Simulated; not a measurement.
A nudged elastic band was laid between two geometries of CH₈B₃NSi (14 atoms, charge 0, multiplicity 1).

These are results of RKS PBE-D4/6-31G, not measurements.

```json
{
  "movable images": "7",
  "climbing image": "yes",
  "spring": "5.0 eV/Å²",
  "optimiser": "quadratic models (default)",
  "start path": "IDPP",
  "force threshold": "0.05 eV/Å",
  "iteration limit": "35",
  "end points": "relaxed"
}
```

Image 0:

```xyz
14
Properties=species:S:1:pos:R:3
B -1.166 -1.133 0.680
B 0.225 -1.479 1.602
B 0.536 0.051 1.113
C 0.137 0.408 -0.337
N -0.929 -0.385 -0.613
Si 0.848 1.708 -1.559
H -0.204 -2.268 0.638
H -2.271 -1.431 1.043
H 0.251 -2.041 2.658
H 0.856 0.858 1.952
H -1.395 -0.468 -1.518
H 0.451 3.096 -1.110
H 2.352 1.597 -1.571
H 0.295 1.458 -2.949
```

Image 8:

```xyz
14
Properties=species:S:1:pos:R:3
B -1.202 -0.815 0.996
B 0.141 -1.849 1.170
B 0.869 -0.441 0.764
C 0.167 0.413 -0.316
N -1.155 0.134 -0.181
Si 0.864 1.683 -1.578
H -0.894 -2.151 0.414
H -2.117 -0.811 1.773
H 0.306 -2.653 2.040
H 1.777 -0.053 1.457
H -1.903 0.461 -0.794
H -0.172 1.953 -2.653
H 1.186 2.978 -0.867
H 2.122 1.123 -2.196
```

(1) What changes between the two ends?

(2) What energy profile does the band end with?

(3) What is the geometry of the highest image?

Answers

(1) No bond is made or broken. The dihedral N5–C4–Si6–H14 goes from -15 to -139°. The two ends are copies of one structure, up to a mirror image or an exchange of like atoms.

(2) The forces met the threshold. The highest image is number 4 of 0 to 8, 0.019 eV above the ends, which have the same energy within 2 meV. A vibrational analysis at the climbing image gives one clearly imaginary mode, 71i cm⁻¹: a first-order saddle point. Limits of this set-up: no polarisation functions.

| image | path coordinate (Å) | energy (eV) | dihedral N5–C4–Si6–H14 (°) |
| --- | --- | --- | --- |
| 0 | 0.00 | 0.000 | -15 |
| 1 | 0.59 | 0.001 | -30 |
| 2 | 1.17 | 0.008 | -45 |
| 3 | 1.76 | 0.015 | -61 |
| 4 | 2.34 | 0.019 | -76 |
| 5 | 2.92 | 0.017 | -92 |
| 6 | 3.50 | 0.010 | -108 |
| 7 | 4.08 | 0.003 | -123 |
| 8 | 4.66 | 0.000 | -139 |

(3) 
```xyz
14
Properties=species:S:1:pos:R:3
B -1.220 -0.896 0.898
B 0.193 -1.768 1.282
B 0.806 -0.302 0.884
C 0.152 0.425 -0.312
N -1.140 0.003 -0.313
Si 0.876 1.694 -1.563
H -0.706 -2.217 0.431
H -2.212 -0.964 1.570
H 0.340 -2.506 2.211
H 1.573 0.216 1.657
H -1.849 0.229 -1.011
H -0.105 2.830 -1.771
H 2.185 2.221 -1.038
H 1.095 1.008 -2.896
```

Run time: 2.7 min on 1 thread of Arm Neoverse V2 (shared host), peak memory 0.14 GiB.
